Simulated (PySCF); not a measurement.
Intended: O3S, charge +1, doublet, at a GFN2-xTB geometry (a state made from the parent by changing its charge; the spin is typed, not shown lowest), DF-MP2/cc-pVDZ (PySCF).

Input for PySCF:
```python
from pyscf import gto, scf, mp

mol = gto.M(
    atom='''
O    -0.65994186   -1.25882961   -0.02663743
S     0.00000000   -0.00000000    0.00000000
O    -0.75975005    1.20137981   -0.01874086
O     1.41969191    0.05744980    0.04537828
''',
    basis='cc-pvdz',
    charge=1,
    spin=1,
    verbose=4,
)

mf = scf.UHF(mol)
mf = mf.density_fit(auxbasis='def2-universal-jkfit')
mf.kernel()

pt = mp.MP2(mf, frozen=8)
pt.kernel()
print('E(MP2) = %.10f' % pt.e_corr)
```

It wrote (shortened):

```
PySCF version 2.14.0

[INPUT] verbose = 4
[INPUT] num. atoms = 4
[INPUT] num. electrons = 39
[INPUT] charge = 1
[INPUT] spin (= nelec alpha-beta = 2S) = 1
[INPUT] symmetry False subgroup None
[INPUT] Mole.unit = angstrom
[INPUT] Symbol           X                Y                Z      unit          X                Y                Z       unit  Magmom
[INPUT]  1 O     -0.659941860000  -1.258829610000  -0.026637430000 AA   -1.247109373536  -2.378843200393  -0.050337447362 Bohr   0.0
[INPUT]  2 S      0.000000000000   0.000000000000   0.000000000000 AA    0.000000000000   0.000000000000   0.000000000000 Bohr   0.0
[INPUT]  3 O     -0.759750050000   1.201379810000  -0.018740860000 AA   -1.435719517625   2.270278812482  -0.035415092739 Bohr   0.0
[INPUT]  4 O      1.419691910000   0.057449800000   0.045378280000 AA    2.682828891161   0.108564387911   0.085752521204 Bohr   0.0

nuclear repulsion = 184.206532592683
number of shells = 20
number of NR pGTOs = 119
number of NR cGTOs = 60
basis = cc-pvdz
ecp = {}

******** <class 'pyscf.df.df_jk.DFUHF'> ********
method = DFUHF
initial guess = minao
damping factor = 0
level_shift factor = 0
DIIS = <class 'pyscf.scf.diis.CDIIS'>
diis_start_cycle = 1
diis_space = 8
diis_damp = 0
SCF conv_tol = 1e-09
SCF conv_tol_grad = None
SCF max_cycles = 50
direct_scf = False
number electrons alpha = 20  beta = 19
Set gradient conv threshold to 3.16228e-05
******** <class 'pyscf.df.df.DF'> ********
auxbasis = def2-universal-jkfit
init E= -623.42142436506

cycle= 1 E= -621.310537614734  delta_E= 2.11  |g|= 0.659  |ddm|= 1.74
cycle= 2 E= -621.456464188517  delta_E= -0.146  |g|= 0.379  |ddm|= 0.763
cycle= 3 E= -621.513351944203  delta_E= -0.0569  |g|= 0.0766  |ddm|= 0.27
cycle= 4 E= -621.516956445976  delta_E= -0.0036  |g|= 0.0299  |ddm|= 0.0596
cycle= 5 E= -621.518364756638  delta_E= -0.00141  |g|= 0.0102  |ddm|= 0.0546
cycle= 6 E= -621.518561282203  delta_E= -0.000197  |g|= 0.00316  |ddm|= 0.0236
cycle= 7 E= -621.518582803633  delta_E= -2.15e-05  |g|= 0.00148  |ddm|= 0.00618
cycle= 8 E= -621.518589254132  delta_E= -6.45e-06  |g|= 0.000404  |ddm|= 0.00433
cycle= 9 E= -621.518589648381  delta_E= -3.94e-07  |g|= 3.77e-05  |ddm|= 0.00127
cycle= 10 E= -621.518589650035  delta_E= -1.65e-09  |g|= 8.6e-06  |ddm|= 6.92e-05
cycle= 11 E= -621.51858965011  delta_E= -7.48e-11  |g|= 2.73e-06  |ddm|= 1.27e-05
Extra cycle  E= -621.518589650118  delta_E= -8.53e-12  |g|= 1.44e-06  |ddm|= 2.93e-06
converged SCF energy = -621.518589650118  <S^2> = 0.83726231  2S+1 = 2.0854374

******** <class 'pyscf.mp.dfump2.DFUMP2'> ********
nocc = (np.int64(12), np.int64(11)), nmo = (52, 52)
frozen orbitals 8
E(DFUMP2) = -622.24230355677  E_corr = -0.723713906651177
E(SCS-DFUMP2) = -622.202366393266  E_corr = -0.683776743147501
E_corr(same-spin) = -0.213092244039129
E_corr(oppo-spin) = -0.510621662612048
E(MP2) = -0.7237139067
```

### Question
Diagnose this run.

### Answer
pt.e_corr was printed as the total energy. The run ends without an error and prints the correlation energy, -0.72371 Eh, under the name of the total, which is -622.24230 Eh. Mend: pt.e_tot.
```diff
 pt.kernel()
-print('E(MP2) = %.10f' % pt.e_corr)
+print('E(MP2) = %.10f' % pt.e_tot)
```
